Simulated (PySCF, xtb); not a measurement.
Te(I)(iPr) (C3H7ITe), SMILES CC(C)[Te]I.

GFN2-xTB (xtb 6.7.1) at its own geometry gives an orbital gap of 3.01 eV and a dipole moment of 6.72 D.

Geometry optimised at B3LYP-D3(BJ)/def2-SVP. The def2 effective core potentials stand for the cores of I, Te; spin–orbit coupling is left out. Other conformers were not sampled.

**Question.** What does PBE/def2-TZVP run with PySCF give? (Estimate from the structure and the level; the computed values follow.)

**Answer.** gap 1.63 eV (levels -5.01 and -3.38 eV), dipole 2.44 D.
